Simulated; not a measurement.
Reactions of C2H5BOSe (`CBOC=[Se]`).

Calculated with an electronic-structure code (gas phase, PBE0-D4/def2-TZVP geometries, no zero-point term in ΔE). CCSD(T)/CBS adds triple-zeta CCSD(T) − MP2 to the extrapolated MP2 energy (def2 sets, frozen cores). This one scheme is used for every species. DFT in def2-TZVPP. B3LYP here is the variant with VWN-RPA as its local correlation; programs differ in this. For Br, Se outer-core shells are correlated without core-valence functions, which leaves a few kJ/mol of doubt a bond. Scalar relativity is left out up to krypton. One conformer a species, not always the lowest.

```
                                                 reaction  CCSD/CBS(def2) (eV)  ωB97X-V (eV)  B3LYP-D4 (eV)  HF/CBS(def2) (eV)  CCSD(T)/CBS(def2) (eV)
                             `CBOC=[Se]` → `C=CB(O)[SeH]`                -1.40         -1.30          -1.24              -1.38                   -1.35
              `CBOC=[Se]` + `COCN` → `CBOC` + `NCOC=[Se]`                -0.51         -0.54          -0.54              -0.53                   -0.52
                    `CBOC=[Se]` + NH₃ → `CBN` + `OC=[Se]`                -0.13         -0.17          -0.16              -0.13                   -0.12
                   `CBOC=[Se]` + HBr → `[Se]=CBr` + `CBO`                -0.08          0.01          -0.04               0.10                   -0.09
                    `CBOC=[Se]` + H₂S → `SC=[Se]` + `CBO`                -0.44         -0.39          -0.45              -0.32                   -0.46
                      `CBOC=[Se]` + H₂ → `BC` + `OC=[Se]`                 1.10          1.09           1.15               0.92                    1.16
              `CBOC=[Se]` + `O=CO` → `CBOC=O` + `OC=[Se]`                 0.14          0.13           0.16               0.07                    0.16
                               `CBOC=[Se]` → `OB1CC[Se]1`                -1.62         -1.62          -1.38              -1.38                   -1.58
                              `CBOC=[Se]` → `CB(O)C=[Se]`                -0.84         -0.71          -0.69              -0.65                   -0.84
`CBOC=[Se]` + `C[SiH](F)CN` → `CB[SiH](C)F` + `NCOC=[Se]`                 1.75          1.63           1.68               1.71                    1.74
```

Largest T1 diagnostic: 0.017, for `CBOC=[Se]`.

Wall times of runs on species here (2 to 13 atoms): PBE0-D4/def2-TZVPP single point (21 runs), 0.05 to 3.9 s each on 2 to 4 threads; B3LYP-D4/def2-TZVPP single point (21 runs), 0.1 to 6.5 s each on 2 to 4 threads; wB97X-V/def2-TZVPP single point (21 runs), 0.15 to 10 s each on 2 to 4 threads; PBE0-D4/def2-TZVP relaxation (21 runs), 0.15 to 77 s each on 2 to 4 threads; CCSD(T)/def2-TZVPP single point (21 runs), 0.1 s to 5.3 min each on 2 to 4 threads, plus one NVIDIA H100 GPU for one of the runs; PBE0-D4/def2-TZVP vibrational analysis (13 runs), 0.15 s to 2.5 min each on 2 threads. They ran on various AMD EPYC, Arm Neoverse and Intel Xeon processors (where recorded). Some hosts and some GPUs were shared, and the program was a development build.
